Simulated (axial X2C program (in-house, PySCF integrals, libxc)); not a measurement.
# Spin–orbit effects down a group: molecules with O, PBE0

Calculated with an in-house relativistic program for diatomic molecules, spin-free (one-electron X2C) or two-component (2c: spin–orbit coupling with atomic mean-field Coulomb and Gaunt terms, which also bring small scalar terms), in Dyall basis sets with cores contracted in-house; open shells are unrestricted.

Basis sets: C dyall-v3z, Fl dyall-cv3z, Ge dyall-cv3z, O dyall-av3z, Si dyall-v3z, Sn dyall-cv3z.

| molecule | spin-free state | Re (Å) | ωe (cm⁻¹) | De (eV) | 2c state | Re 2c (Å) | ωe 2c (cm⁻¹) | De 2c (eV) |
| --- | --- | --- | --- | --- | --- | --- | --- | --- |
| CO | M_S = 0, Λ = 0 | 1.124 | 2234.6 | 11.05 | Ω = 0 | 1.124 | 2234.5 | 11.05 |
| SiO | M_S = 0, Λ = 0 | 1.516 | 1261.5 | 7.77 | Ω = 0 | 1.516 | 1261.4 | 7.77 |
| GeO | M_S = 0, Λ = 0 | 1.616 | 1026.3 | 6.59 | Ω = 0 | 1.616 | 1025.7 | n/a |
| SnO | M_S = 0, Λ = 0 | 1.818 | 869.8 | 5.37 | Ω = 0 | 1.819 | 868.1 | n/a |
| FlO | M_S = 0, Λ = 0 | 2.015 | 711.6 | 4.09 | Ω = 0 | 2.037 | 584.4 | 0.86 |

Each entry is the lowest single determinant of a limited PBE0 search at one distance. De goes to single-determinant-based atoms at the same level (for ions the charge split of lowest energy) and is withheld (n/a) where an atom does not fit its ground term or J level. Main or longest-lived isotopes. Some light 2c atoms are not at their ground J level, so De misses part of their lowering (0.04 eV or less). The functionals have no current term, which raises determinants with orbital currents.

Run times: 10 timed runs behind this (inputs of 2 atoms) needed 1.5 to 11 s of wall time each (median 3.4 s), on one thread of Arm Neoverse V2 or Intel Xeon at 2.3 GHz. The hosts were shared, so the times are rough.
